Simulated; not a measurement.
C$_{2}$H$_{7}$AlSe (`C[CH2][AlH][SeH]`). Total charge 0; spin multiplicity 1.

```xyz
11

C    -1.2770    0.2289    0.3970
C    -0.4560   -0.1540   -0.8309
Al    1.4818   -0.3014   -0.6095
Se    2.4875    0.0925    1.4461
H    -1.1556   -0.4965    1.2061
H    -2.3463    0.2852    0.1731
H    -0.9796    1.2035    0.7935
H    -0.8007   -1.1144   -1.2377
H    -0.6266    0.5638   -1.6446
H     2.4743   -0.6908   -1.7819
H     1.1980    0.3831    2.0887
```

What are the harmonic wavenumbers in cm⁻¹ at PBE0-D4/def2-TZVP (finite differences of forces, unscaled)? (Best estimate.)

The calculation gave: 69, 97, 196, 266, 276, 367, 431, 526, 583, 606, 699, 927, 965, 1043, 1221, 1252, 1407, 1432, 1492, 1501, 1928, 2439, 3017, 3037, 3051, 3100, 3109.

Is this a minimum?

Yes, all 27 modes are real.

Give the ideal-gas thermochemistry at 298.15 K and 1 bar (rigid rotor, harmonic oscillator; point group Cs, symmetry number 1).

Zero-point energy 209.6 kJ/mol; H(298) − E = 231.2 kJ/mol; entropy 358.0 J/(mol·K), of which translation 170.2, rotation 115.5, vibration 72.3; G(298) − E = 124.5 kJ/mol. Modes under 100 cm⁻¹ are hindered rotations or soft bends, so the harmonic entropy is rough.

And at 400, 500, 600, 800 and 1000 K?


| T (K) | H − E (kJ/mol) | S (J/mol/K) | G − E (kJ/mol) |
| --- | --- | --- | --- |
| 400 | 243.4 | 393.0 | 86.2 |
| 500 | 257.1 | 423.6 | 45.3 |
| 600 | 272.3 | 451.3 | 1.5 |
| 800 | 306.5 | 500.2 | -93.7 |
| 1000 | 344.3 | 542.4 | -198.1 |

Wall-clock times of runs on this molecule (11 atoms): PBE0-D4/def2-TZVP relaxation, 31 s; PBE0-D4/def2-TZVP vibrational analysis, 1.9 min. They ran on 4 threads of Arm Neoverse V1 (where recorded). Some hosts were shared, so the times are rough. The program was a development build.
